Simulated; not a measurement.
Isolated molecules relaxed with PBE0-D4/def2-TZVP; ΔE leaves out vibrations. CBS: MP2 limit from def2 TZ/QZ plus the TZ coupled-cluster correction, frozen cores. This one scheme is used for every species. Functionals use def2-TZVPP. Each species was taken in one conformer, which may not be the lowest.

Consider the ligand exchange at a B–N bond: `O=C=NBF` + `CCO` → `CCOBF` + `N=C=O`.

`O=C=NBF`:

```xyz
6

O    -0.337    1.581    2.030
C    -0.305    0.974    1.044
N    -0.336    0.403   -0.014
B     0.197   -0.678   -0.758
F    -0.236   -0.858   -1.990
H     1.017   -1.423   -0.313
```

`CCO`:

```xyz
9

C     0.485    0.002   -0.774
C    -0.611    0.108    0.264
O    -0.320   -0.612    1.445
H     0.204    0.528   -1.690
H     0.682   -1.043   -1.020
H     1.416    0.448   -0.409
H    -1.538   -0.325   -0.119
H    -0.817    1.163    0.491
H     0.499   -0.269    1.811
```

`CCOBF`:

```xyz
11

C    -1.372   -0.323    0.545
C    -0.443    0.311   -0.460
O     0.766    0.713    0.170
B     1.935    0.126   -0.109
F     3.009    0.550    0.542
H    -2.322   -0.578    0.070
H    -1.571    0.363    1.371
H    -0.937   -1.237    0.955
H    -0.893    1.210   -0.889
H    -0.223   -0.380   -1.281
H     2.050   -0.756   -0.914
```

`N=C=O`:

```xyz
4

N     0.707    0.144    0.258
C    -0.285   -0.100   -0.388
O    -1.153   -0.339   -1.120
H     0.732    0.296    1.250
```

**Question.** Is it downhill or uphill in electronic energy at CCSD(T)/CBS, and by how much? (Best estimate.)

**Answer.** The program gave: Downhill: ΔE = -0.42 eV.

**Question.** What do these levels give: r2SCANh, CCSD/def2-SVP, CCSD(T)/def2-SVP, MP2/def2-TZVPP, CCSD/def2-TZVPP, CCSD(T)/def2-TZVPP? (An estimate is asked.)

**Answer.** Computed: r2SCANh -0.40, CCSD/def2-SVP -0.46, CCSD(T)/def2-SVP -0.47, MP2/def2-TZVPP -0.40, CCSD/def2-TZVPP -0.42, CCSD(T)/def2-TZVPP -0.42 eV.

**Question.** What do rigid-rotor, harmonic-oscillator terms from PBE0-D4/def2-TZVP frequencies (298.15 K, 1 bar) make of the CCSD(T)/CBS value? (Best estimate.)

**Answer.** The program gave: ΔZPE = -0.03 eV, ΔH = -0.45 eV, ΔS = -9 J/(mol·K), ΔG = -0.42 eV.

Largest T1 diagnostic among the species: 0.018.

Leaving LDA and LC-ωPBE aside and taking each functional with its dispersion term where it has one, the values, not all of them listed here, spread over 0.06 eV, from CAM-B3LYP-D4 to revPBE-D4. LDA lies −0.07 eV from PBE without D4. In def2-TZVPP, CCSD(T) changes the Hartree–Fock value by −0.06 eV (the triples alone add −0.01 eV) and MP2 changes it by −0.04 eV.

Wall times of runs on species here (4 to 11 atoms): revPBE-D4/def2-TZVPP single point (4 runs), 1 to 1.9 s each on 2 to 4 threads; PBE0-D4/def2-TZVPP single point (4 runs), 1.1 to 2.6 s each on 2 to 4 threads; CCSD(T)/def2-SVP single point (4 runs), 0.55 to 4.6 s each on 2 to 4 threads; LC-wPBE/def2-TZVPP single point, 2.7 s on 2 threads; CCSD(T)/def2-TZVPP single point (4 runs), 3.2 s to 2.2 min each on 2 to 4 threads, plus one NVIDIA H100 GPU for one of the runs; PBE0-D4/def2-TZVP vibrational analysis (4 runs), 16 s to 2 min each on 2 to 4 threads. The processor was AMD EPYC 7R13 (where recorded). Some hosts and some GPUs were shared, and the program was a development build.
